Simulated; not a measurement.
Og, 118 electrons, occupied as [Rn] 5f14 6d9.75 7s2 7p6 7d0.25 (fractional occupations, a model configuration).

Method: Dirac Kohn-Sham, PBEsol, spin-unpolarised, spherical densities, finite nucleus; open shells are shared between the two j in proportion to 2j + 1; Fermi nuclear charge, rms radius 6.14 fm (estimated from 0.836 A^(1/3) + 0.57 fm); computed with a radial shooting solver on a logarithmic mesh with Libxc functionals.

Energy parts (Ry):
part                        energy
total                 -109659.1222
kinetic                167557.7825
electron-nucleus      -313837.0864
Hartree                 38165.8284
exchange-correlation    -1545.6468

Orbitals (lengths in bohr, moments of r in powers of bohr; r(max) is where P^2 peaks):
orbital  occ.  eigenvalue (Ry)    r(max)  small-component weight
1s1/2       2        -16279.04  0.004510                2.36e-01
2s1/2       2        -3400.107   0.03107                5.92e-02
2p1/2       2        -3335.484   0.01922                6.05e-02
2p3/2       4        -2250.175   0.03246                4.34e-02
3s1/2       2        -923.4805   0.09049                2.09e-02
3p1/2       2        -887.3302   0.08145                2.11e-02
3p3/2       4        -622.4370    0.1069                1.60e-02
3d3/2       4        -561.2645   0.08035                1.60e-02
3d5/2       6        -519.4008   0.08634                1.50e-02
4s1/2       2        -271.9338    0.2010                8.25e-03
4p1/2       2        -253.1706    0.1945                8.24e-03
4p3/2       4        -176.3351    0.2405                6.28e-03
4d3/2       4        -146.2013    0.2265                6.04e-03
4d5/2       6        -134.6052    0.2378                5.66e-03
4f5/2       6        -95.23402    0.1928                5.30e-03
4f7/2       8        -91.76317    0.1975                5.15e-03
5s1/2       2        -75.28188    0.3979                3.24e-03
5p1/2       2        -66.48398    0.3988                3.14e-03
5p3/2       4        -43.57812    0.4832                2.33e-03
5d3/2       4        -30.52484    0.4949                2.08e-03
5d5/2       6        -27.42635    0.5173                1.93e-03
5f5/2       6        -11.75450    0.5417                1.51e-03
5f7/2       8        -11.03419    0.5532                1.45e-03
6s1/2       2        -16.24942    0.7705                1.06e-03
6p1/2       2        -12.78332    0.7982                9.67e-04
6p3/2       4         -7.29754    0.9826                6.44e-04
6d3/2     3.9         -3.06738     1.116                4.50e-04
6d5/2    5.85         -2.55063     1.178                3.99e-04
7s1/2       2         -2.14237     1.623                2.29e-04
7p1/2       2         -1.22260     1.800                1.71e-04
7p3/2       4         -0.51926     2.420                8.28e-05
7d3/2     0.1         -0.02006     21.12                8.67e-07
7d5/2    0.15         -0.01973     21.40                6.27e-07

The highest occupied level is 7d5/2 at -0.268 eV. The electron density at the nucleus is 6.093e+07 e/bohr^3. The density falls to 0.001 e/bohr^3 at r = 4.76 bohr. Summed over all electrons, <r^2> = 214.7 bohr^2, which gives a Langevin (diamagnetic) susceptibility term of -170 x 10^-6 cm^3/mol.

The calculation behind this needed 0.41 s (wall time) on one thread (processor not recorded).
